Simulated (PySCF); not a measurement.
Point-charge models of `CC(C)(C)C#CC1=CC=[O+][BH2-]O1` against its computed dipole.

Coordinates (PBE0-D3(BJ)/def2-SVP, Å) and charges (e) from the PBE0/pcSseg-1 density (PySCF):

| atom | x | y | z | Mulliken | IAO | Hirshfeld | ESP-fitted |
| --- | --- | --- | --- | --- | --- | --- | --- |
| C1 | -2.730 | -2.370 | -2.744 | -0.1522 | -0.4000 | -0.1073 | -0.5783 |
| C2 | -2.685 | -1.668 | -1.378 | -0.6994 | +0.0399 | +0.0400 | +0.6156 |
| C3 | -3.637 | -0.463 | -1.368 | -0.1538 | -0.4004 | -0.1091 | -0.5525 |
| C4 | -3.073 | -2.656 | -0.266 | -0.1552 | -0.3988 | -0.1065 | -0.5634 |
| C5 | -1.319 | -1.201 | -1.129 | +0.3228 | +0.0329 | +0.0187 | +0.0805 |
| C6 | -0.184 | -0.815 | -0.924 | -0.0056 | -0.0956 | -0.0586 | -0.5599 |
| C7 | 1.136 | -0.326 | -0.687 | +0.1279 | +0.3310 | +0.1569 | +0.9947 |
| C8 | 1.332 | 0.952 | -0.128 | -0.2757 | -0.3286 | -0.1108 | -0.8268 |
| C9 | 2.589 | 1.202 | 0.410 | +0.3024 | +0.2072 | +0.1205 | +0.4911 |
| O10 | 3.607 | 0.472 | 0.200 | -0.4166 | -0.3018 | -0.1104 | -0.3940 |
| B11 | 3.531 | -0.539 | -0.949 | +0.3572 | +0.0438 | +0.0450 | +0.3438 |
| O12 | 2.114 | -1.112 | -0.928 | -0.4272 | -0.3015 | -0.1092 | -0.4218 |
| H13 | -2.047 | -3.232 | -2.768 | +0.1311 | +0.1480 | +0.0463 | +0.1522 |
| H14 | -2.444 | -1.682 | -3.552 | +0.1269 | +0.1456 | +0.0450 | +0.1521 |
| H15 | -3.752 | -2.730 | -2.940 | +0.1176 | +0.1389 | +0.0457 | +0.1497 |
| H16 | -3.610 | 0.055 | -0.398 | +0.1231 | +0.1431 | +0.0428 | +0.1377 |
| H17 | -3.367 | 0.260 | -2.152 | +0.1257 | +0.1445 | +0.0438 | +0.1447 |
| H18 | -4.668 | -0.802 | -1.551 | +0.1184 | +0.1394 | +0.0458 | +0.1436 |
| H19 | -4.098 | -3.018 | -0.439 | +0.1190 | +0.1401 | +0.0465 | +0.1485 |
| H20 | -2.397 | -3.523 | -0.252 | +0.1307 | +0.1477 | +0.0461 | +0.1512 |
| H21 | -3.038 | -2.175 | 0.723 | +0.1250 | +0.1443 | +0.0440 | +0.1450 |
| H22 | 0.486 | 1.602 | 0.085 | +0.1141 | +0.1736 | +0.0535 | +0.2674 |
| H23 | 2.740 | 2.037 | 1.111 | +0.1237 | +0.1638 | +0.0723 | +0.0762 |
| H24 | 3.665 | 0.084 | -1.995 | -0.0991 | -0.0442 | -0.1085 | -0.1717 |
| H25 | 4.318 | -1.436 | -0.742 | -0.0807 | -0.0128 | -0.0927 | -0.1257 |

Form Σ q r in debye for every column and set it beside the full dipole.

The full density gives (-6.15, 1.27, 1.15) D, 6.38 D in size; dipole vectors point from the negative to the positive end.

```
    scheme     μx    μy    μz  size (D)  share of the full size (%)  angle to the full dipole (°)
  Mulliken  -7.77  1.01  0.32      7.84                         123                             9
       IAO  -6.44  1.74  0.99      6.74                         106                             4
 Hirshfeld  -5.44  0.79  1.00      5.59                          87                             3
ESP-fitted  -6.14  1.25  1.13      6.37                         100                             0
```

Which set comes closest?

Length of the difference vector: ESP-fitted 0.03 D, IAO 0.58 D, Hirshfeld 0.87 D, Mulliken 1.83 D. Closest: ESP-fitted. ESP charges are fitted to the potential around the molecule, whose slowest-falling term is the dipole's. The schemes that divide the density aren't constrained to reproduce the dipole.

What is left for the Hirshfeld atoms' own dipoles?

The shares of the density sum to the whole, so what Σ q r misses lies in dipoles about the nuclei. The atomic dipoles sum to (-6.15, 1.27, 1.15) − (-5.44, 0.79, 1.00) = (-0.71, 0.48, 0.15) D, 0.87 D in size.

With the origin at the mean of the coordinates, (-0.701, -0.923, -0.990) Å, which are the largest single terms, by size, of the Hirshfeld dipole along the direction of the full one?

H24 +2.18, H25 +2.18, O10 +1.94, C3 -1.49, C9 -1.44 D; all 25 atoms together +5.58 D. The single terms depend on the origin, their sum doesn't.

Give the size of the full dipole in other units.

6.38 D = 2.511 au = 1.329 e·Å = 21.29 × 10⁻³⁰ C·m.

One conformer (not necessarily the lowest) at the PBE0-D3(BJ)/def2-SVP geometry, without solvent, vibrations or thermal averaging.

Run time: the PBE0/pcSseg-1 NMR shielding run behind this (25 atoms in its input) took 42 s (wall time) on 2 threads of AMD EPYC 7B13, with a peak memory of 2.1 GiB. The host was shared with other jobs, which can slow a run.
